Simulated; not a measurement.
Results at the PBE0-D4/def2-TZVP geometry: size of the dipole moment (B3LYP/def2-TZVPP) 3.64 D; LUMO energy (B3LYP/def2-TZVPP) -2.47 eV; LUMO energy (PBE/def2-TZVPP) -3.07 eV.

Each molecule was computed in one conformer, which needn't be the lowest.

(1) Which molecule gave them?
A. `[CH3][GeH]([NH2])[CH]=O`
B. `CB(O)C=O`
C. `OB(O)CF`
D. `[CH3][AlH][C](=O)S`

Answers

(1) D. The others give `CB(O)C=O`: 1.75, -2.45, -3.28; `[CH3][GeH]([NH2])[CH]=O`: 1.92, -1.60, -2.46; `OB(O)CF`: 3.71, -0.27, -0.71.

B3LYP here is the variant with VWN-RPA as its local correlation; programs differ in this.

Wall times of runs on species here: PBE0-D4/def2-TZVP vibrational analysis (2 runs), 2.3 to 2.6 min each. They ran on 2 threads of Arm Neoverse V1 or Arm Neoverse V2. Shared hosts; development build.
